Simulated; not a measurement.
The numbers below are computed, except where a source is named.
K, configuration [Ar] 4s1 (the NIST ground configuration). Level of theory: Dirac Kohn-Sham, PBE, spin-unpolarised, spherical densities, finite nucleus; Fermi nuclear charge, rms radius 3.4349 fm (a radial shooting solver on a logarithmic mesh with Libxc functionals).

Normalised radial functions P(r) = r R(r) (large component), r in bohr:

r	2p3/2	3p1/2
0.0106	0.0221	0.0077
0.01403	0.0374	0.0128
0.01841	0.0618	0.0208
0.02436	0.1022	0.0341
0.03224	0.1662	0.0548
0.04265	0.2643	0.0864
0.05598	0.4034	0.1308
0.07408	0.6011	0.1928
0.09801	0.8544	0.2699
0.1297	1.1438	0.3525
0.1702	1.4131	0.4169
0.2252	1.6010	0.4310
0.298	1.6115	0.3485
0.3943	1.3998	0.1392
0.5175	1.0240	-0.1725
0.6848	0.5919	-0.5306
0.906	0.2579	-0.8075
1.199	0.0782	-0.8898
1.586	0.0149	-0.7582
2.082	0.0017	-0.5137
2.755	0.0001	-0.2677
3.645	0.0000	-0.1043
4.823	0.0000	-0.0289
6.33	0.0000	-0.0053
8.376	0.0000	-0.0005
11.08	0.0000	0.0000
14.66	0.0000	0.0000

2p3/2: eigenvalue -279.10 eV, 0 radial nodes, <r> = 0.351 bohr, 90 % of the charge inside 0.581 bohr. 3p1/2: eigenvalue -18.990 eV, 1 radial node at r = 0.449 bohr, <r> = 1.43 bohr, 90 % of the charge inside 2.23 bohr.

The run behind this took 0.11 s of wall time on one thread (processor not recorded).
